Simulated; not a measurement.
```yaml
crystal:
  periodic: [false, false, false]
  atoms:
    - {symbol: O, position_ang: [-0.612490, 4.070591, 0.923073]}
    - {symbol: Si, position_ang: [-1.079735, 0.934172, -0.241972]}
    - {symbol: F, position_ang: [-4.312901, 0.616912, 0.416022]}
    - {symbol: Al, position_ang: [1.069125, -1.057870, -3.681532]}
    - {symbol: C, position_ang: [0.461654, -1.099219, 2.456422]}
    - {symbol: Cl, position_ang: [1.900054, -3.693960, 0.180811]}
    - {symbol: H, position_ang: [-1.961148, 4.336857, 2.301075]}
    - {symbol: H, position_ang: [-0.760947, -2.493242, -5.663963]}
    - {symbol: H, position_ang: [3.673308, 0.004570, -4.295428]}
    - {symbol: H, position_ang: [-0.744296, -2.577593, 3.657554]}
    - {symbol: H, position_ang: [1.862028, -0.384423, 3.531144]}
basis:
  gaussian: {orbitals: cc-pVTZ}
hamiltonian: {xc: {name: PBEsol}}
output: {forces: true}
```

```sh
$ dft run in.yaml --threads 4 --pin off --events-out ev --progress --plain --max-ram 10444MiB
```

Output, abridged:

```
Functional definition: PBEsol
1598 factors; their error is unknown
mean field evaluation 1: about -32732.2563 eV, gradient 1.1e2 eV
mean field evaluation 2: about -31777.4164 eV, gradient 2.6e2 eV
mean field evaluation 4: about -32609.4703 eV, gradient 1.4e2 eV
mean field evaluation 8: about -32761.6487 eV, gradient 3.1e1 eV
mean field evaluation 16: about -32766.2943 eV, gradient 4.6e-1 eV
mean field evaluation 32: about -32766.2546 eV, gradient 1.8e-5 eV
mean field -32766.25462955 eV, -1204.1376478707 hartree, gradient 2.7e-6 eV, S^2 0.000000; 10 other end points of the search recorded, 0 dependent functions left out
reference -32766.25470322 eV, -1204.1376505783 hartree; 36, 36 occupied and 226, 226 virtual orbitals, 1598 factors
Total energy: -32766.25470322 eV, -1204.1376505783 hartree
Atom 0 at    -0.612490     4.070591     0.923073 Å, force    -2.546234    -0.682720     2.048279 eV/Å
Atom 1 at    -1.079735     0.934172    -0.241972 Å, force    -1.040319     0.695395     1.285365 eV/Å
Atom 2 at    -4.312901     0.616912     0.416022 Å, force     1.507586     0.134790    -0.318438 eV/Å
Atom 3 at     1.069125    -1.057870    -3.681532 Å, force     0.536710    -0.195978    -0.726431 eV/Å
Atom 4 at     0.461654    -1.099219     2.456422 Å, force     0.871233    -0.165029     2.199665 eV/Å
Atom 5 at     1.900054    -3.693960     0.180811 Å, force    -0.243094     0.544472     0.089120 eV/Å
Atom 6 at    -1.961148     4.336857     2.301075 Å, force     2.425903    -0.589558    -2.575888 eV/Å
Atom 7 at    -0.760947    -2.493242    -5.663963 Å, force     0.569834     0.477007     0.671102 eV/Å
Atom 8 at     3.673308     0.004570    -4.295428 Å, force    -1.085613    -0.413067     0.282571 eV/Å
Atom 9 at    -0.744296    -2.577593     3.657554 Å, force     1.408785     1.580338    -1.194199 eV/Å
Atom 10 at     1.862028    -0.384423     3.531144 Å, force    -2.404790    -1.385649    -1.761145 eV/Å
Dipole moment:     0.589153     0.519384    -0.970962 e Å
```

(1) Something in this input is off. What?

## Answers

(1) The coordinates are in bohr but typed as ångström. The run converged. The result belongs to that input, not to the molecule as meant.
